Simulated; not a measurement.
`C[O][In]([NH2])[F]` and `C[O][In]([F])[SH]` differ in one atom or group.

PBE0-D4/def2-TZVP geometries, multiplicity 1. Each molecule was computed in one conformer, which needn't be the lowest.

Elements past krypton have def2 core potentials.

| property | `C[O][In]([NH2])[F]` |
| --- | --- |
| LUMO energy (B3LYP/def2-TZVPP) / eV | -2.11 |
| HOMO–LUMO gap (PBE/def2-TZVPP) / eV | 3.51 |
| HOMO–LUMO gap (B3LYP/def2-TZVPP) / eV | 5.34 |
| HOMO energy (ωB97M-V/def2-TZVPP) / eV | -10.06 |
| HOMO energy (B3LYP/def2-TZVPP) / eV | -7.45 |
| HOMO–LUMO gap (ωB97M-V/def2-TZVPP) / eV | 10.14 |

Problem. Give the same properties after the change, and the shifts. (Estimate.)

Solution. The calculation gave: 
| property | `C[O][In]([F])[SH]` | shift |
| --- | --- | --- |
| LUMO energy (B3LYP/def2-TZVPP) / eV | -2.47 | -0.36 |
| HOMO–LUMO gap (PBE/def2-TZVPP) / eV | 3.36 | -0.15 |
| HOMO–LUMO gap (B3LYP/def2-TZVPP) / eV | 5.16 | -0.18 |
| HOMO energy (ωB97M-V/def2-TZVPP) / eV | -10.18 | -0.12 |
| HOMO energy (B3LYP/def2-TZVPP) / eV | -7.63 | -0.18 |
| HOMO–LUMO gap (ωB97M-V/def2-TZVPP) / eV | 9.96 | -0.18 |

With PBE0 the HOMO falls by 0.20 eV and the LUMO falls by 0.39 eV, so the gap narrows by about 0.19 eV. PBE moves the HOMO by -0.23 eV and ωB97M-V by -0.12 eV.

B3LYP here is the variant with VWN-RPA as its local correlation; programs differ in this.

Positive LUMOs are unbound, so they and the gaps depend on the basis.

Wall times of runs on species here (9 to 10 atoms): PBE0-D4/def2-TZVPP single point (2 runs), 2.5 to 3.8 s each on 2 to 4 threads; PBE0-D4/def2-TZVP vibrational analysis (2 runs), 1.7 to 2 min each on 2 to 4 threads, plus one NVIDIA H100 GPU for one of the runs. They ran on AMD EPYC 7R13 or Intel Xeon at 2.8 GHz. The hosts and some GPUs were shared with other jobs. The program was a development build.
